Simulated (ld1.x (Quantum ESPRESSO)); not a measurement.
# Building the RRKJ potential for radium (Ra) (PBEsol, fully relativistic).

| Quantity | Value |
| --- | --- |
| Element | radium |
| Generator | ld1.x (Quantum ESPRESSO) 7.5 |
| Type | norm-conserving RRKJ (Kleinman–Bylander form) |
| Functional | PBEsol |
| Relativity | fully relativistic |
| Frozen core | [Xe] 4f14 5d10 |
| Valence charge | 10 |
| Reference configuration | 6s2 6p6 6d0 7s0 7p0 (charge +2) |
| Partial waves | 6s (bound): rc 1.75 bohr; 6p (bound): rc 3.50 bohr; 6d (bound, empty): rc 3.90 bohr |
| Local potential | all-electron potential smoothed inside 2.85 bohr (lloc = -1) |
| Core correction | a·sin(br)/r model core inside 1.40 bohr |

Open shells are filled in proportion to 2j + 1 (rel_dist='average').

All-electron outer shells of the reference configuration (PBEsol, scalar-relativistic, ld1.x):

```tsv
shell	level (eV)	outermost node (bohr)	outermost maximum (bohr)
5d	-81.59	0.46	0.88
6s	-47.33	0.86	1.51
6p	-28.70	0.98	1.82
7s	-12.47	1.96	3.62
6d	-11.62	1.22	2.65
7p	-8.50	2.44	4.58
```

Q: Is a potential produced?

A: No. ld1.x (Quantum ESPRESSO) 7.5 stopped with "compute_chi: n is too large": the Bessel-function wave could not be built (negative determinant in compute_phi), and the routine for χ then failed on it.

Cost: the run behind this lasted 0.15 s of wall time on one thread (processor not recorded).
